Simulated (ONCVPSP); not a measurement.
Building the ONCV potential for Ga (Z = 31) (PBE, fully relativistic).

ONCVPSP 4.0.1 was run on this input:

```
# ATOM AND REFERENCE CONFIGURATION
# atsym  z   nc   nv     iexc    psfile
  Ga 31.00    5    3        4      upf
#
#   n    l    f
    1    0    2.00
    2    0    2.00
    2    1    6.00
    3    0    2.00
    3    1    6.00
    3    2   10.00
    4    0    2.00
    4    1    1.00
#
# PSEUDOPOTENTIAL AND OPTIMIZATION
# lmax
    2
#
#   l,   rc,      ep,       ncon, nbas, qcut
    0    0.70    0.00    3    6    8.40
    1    1.90    0.00    4    7    3.90
    2    0.90    0.00    4    9   16.00
#
# LOCAL POTENTIAL
# lloc, lpopt,  rc(5),   dvloc0
    4    5    0.65    3.00
#
# VANDERBILT-KLEINMAN-BYLANDER PROJECTORs
# l, nproj, debl
    0    2    3.70
    1    2    2.60
    2    2    2.10
#
# MODEL CORE CHARGE
# icmod, fcfact, rcfact
    0    0.00    0.00
#
# LOG DERIVATIVE ANALYSIS
# epsh1, epsh2, depsh
   -2.00    5.00    0.02
#
# OUTPUT GRID
# rlmax, drl
    6.00    0.01
#
# TEST CONFIGURATIONS
# ncnf
    4
# nvcnf
#   n    l    f
    3
    3    2   10.00
    4    0    2.00
    4    1    0.00
#
    3
    3    2   10.00
    4    0    1.00
    4    1    0.00
#
    3
    3    2   10.00
    4    0    0.00
    4    1    0.00
#
    3
    3    2    9.00
    4    0    2.00
    4    1    2.00
#
```

Command:

```bash
oncvpspr.x < Ga.dat > Ga.out
```

Output (shortened: citation, most of the input echo, consistency checks and plot data are left out):

```
[... start of the log left out ...]
    Residual kinetic energy error=  2.05D-05 Ha

    Energy error per electron        Cutoff
         Ha          eV             Ha
         0.01000     0.27211       86.19
         0.00100     0.02721      105.32
         0.00010     0.00272      119.42
         0.00001     0.00027      144.87

Construct Vanderbilt / Kleinmman-Bylander projectors

B matrix Hermiticity error, ll=  0  kap= -1
   1   2    1.8947D-04

  Orthonormal projector coefficients  6.2303E+01  1.9561E+01

B matrix Hermiticity error, ll=  1  kap= -2
   1   2   -9.0871D-05

  Orthonormal projector coefficients  8.2195E+00  7.2871E-01

B matrix Hermiticity error, ll=  1  kap=  1
   1   2   -9.3263D-05

  Orthonormal projector coefficients  8.1997E+00  6.5147E-01

B matrix Hermiticity error, ll=  2  kap= -3
   1   2    3.7421D-04

  Orthonormal projector coefficients -1.4401E+01 -4.2969E+00

B matrix Hermiticity error, ll=  2  kap=  2
   1   2    3.7797D-04

  Orthonormal projector coefficients -1.4492E+01 -4.3298E+00
oncvpsp_r: lschvkbb convergence ERROR, n= 1  l= 0
```

The run stopped because the bound-state solver with the separable projectors failed.

The run took about 2.5 s on one core of a shared server CPU.
